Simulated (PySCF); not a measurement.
H2OSZn (SMILES [OH][Zn][SH]), singlet, at a GFN2-xTB geometry (such geometries of metal compounds can be far from the true shape).

Here is a job for PySCF.
```python
from pyscf import gto, scf, dft, tdscf

mol = gto.M(
    atom='''
Zn    0.272332   -0.331488    0.202186
O     1.348259   -1.282831   -0.747250
H     1.939243   -1.972279   -0.454418
S    -1.207238    1.296560   -0.052590
H    -1.579473    1.434602    1.208279
''',
    basis='def2-svp',
    charge=0,
    spin=0,
    verbose=4,
)

mf = dft.RKS(mol)
mf.xc = 'pbe0'
mf.kernel()
td = mf.TDDFT()
td.nstates = 5
td.kernel()
td.analyze()
```

What does this run give for the dipole moment, total energy, HOMO-LUMO gap, number of basis functions, excitation energies found?


| Property | Result |
|---|---|
| dipole moment | 4.00 D |
| total energy | -2253.1340 Eh |
| HOMO-LUMO gap | 5.31 eV |
| number of basis functions | 73 |
| excitation energies found | 3.90, 4.94, 5.88, 6.34, 6.53 eV |
